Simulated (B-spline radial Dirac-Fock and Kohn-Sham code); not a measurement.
The computed values come from a B-spline atomic structure program: Dirac-Fock energy differences between relaxed states, corrected for Breit and QED terms. Correlation and solid-state effects are left out.

Question: An atom or ion in its tabulated ground configuration has these computed binding energies (the last is its least bound level). Which is it?

```
level  binding energy (eV)
   L1              37303.3
   M2              12570.1
   M4               9936.6
   N1               6207.9
   N2               5987.5
   N3               5316.8
 N4,5               4958.2
```

Answer: Sg⁶⁹⁺: Z = 106 with 37 electrons, [Kr] 4d1.

Question: An atom or ion in its tabulated ground configuration has these computed binding energies (the last is its least bound level). Which is it?

| level | binding energy (eV) |
| --- | --- |
| K | 9054.6 |
| L1 | 1689.8 |
| L2 | 1556.3 |
| L3 | 1538.5 |

Answer: Ni¹⁸⁺: Z = 28 with 10 electrons, [He] 2s2 2p6. The hydrogen-like estimate √(E/Ry) = 25.8 for the K level lies 2.2 below Z; the outermost level, at 1538.5 eV, fixes the charge.

Question: Identify the element and charge state from the binding energies below (tabulated ground configuration; the least bound level is included).

```
level  binding energy (eV)
    K              35246.9
   L3               5457.9
   M1               1782.2
   M2               1636.9
   M4               1324.2
   N1                752.1
 N2,3                689.6
```

Answer: Xe²²⁺: Z = 54 with 32 electrons, [Ar] 3d10 4s2 4p2. The hydrogen-like estimate √(E/Ry) = 50.9 for the K level lies 3.1 below Z (screening lowers it, relativity raises it); the outermost level, at 689.6 eV, fixes the charge.

Question: Identify the element and charge state from the binding energies below (tabulated ground configuration; the least bound level is included).

```csv
level,binding energy (eV)
L3,19509.3
M3,5060.9
M4,4430.9
O1,479.5
O3,323.7
O5,194.9
"O6,7",70.61
```

Answer: Bk⁵⁺: Z = 97 with 92 electrons, [Rn] 5f6.
